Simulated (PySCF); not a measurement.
H₄NSi, charge -1, singlet, geometry from GFN2-xTB (a state made from the parent by changing its charge).

Here is a job for PySCF.
```python
from pyscf import gto, scf, mp

mol = gto.M(
    atom='''
N     1.060816   -0.446749   -0.278868
Si   -0.432845    0.146065    0.084595
H     1.844198    0.031176    0.166232
H    -0.949830    0.136331    1.526224
H    -1.448068   -0.671379   -0.651863
H    -0.812176    1.586205   -0.272849
''',
    basis='6-31g**',
    charge=-1,
    spin=0,
    verbose=4,
)

mf = scf.RHF(mol)
mf.kernel()

pt = mp.MP2(mf, frozen=6)
pt.kernel()
print('E(MP2) = %.10f' % pt.e_tot)
```

**Question.** Predict the SCF-reference HOMO energy from MP2/6-31G** in PySCF.

**Answer.** -2.47 eV

**Question.** Predict the SCF-reference HOMO-LUMO gap from MP2/6-31G**.

**Answer.** 12.31 eV

**Question.** What total energy does MP2/6-31G** give?

**Answer.** -345.930998 Ha

**Question.** Give the MP2 correlation energy at the level MP2/6-31G**.

**Answer.** -0.2815 Eh

**Question.** What is the computed nuclear repulsion energy (MP2/6-31G**)?

**Answer.** 58.2802 Eh
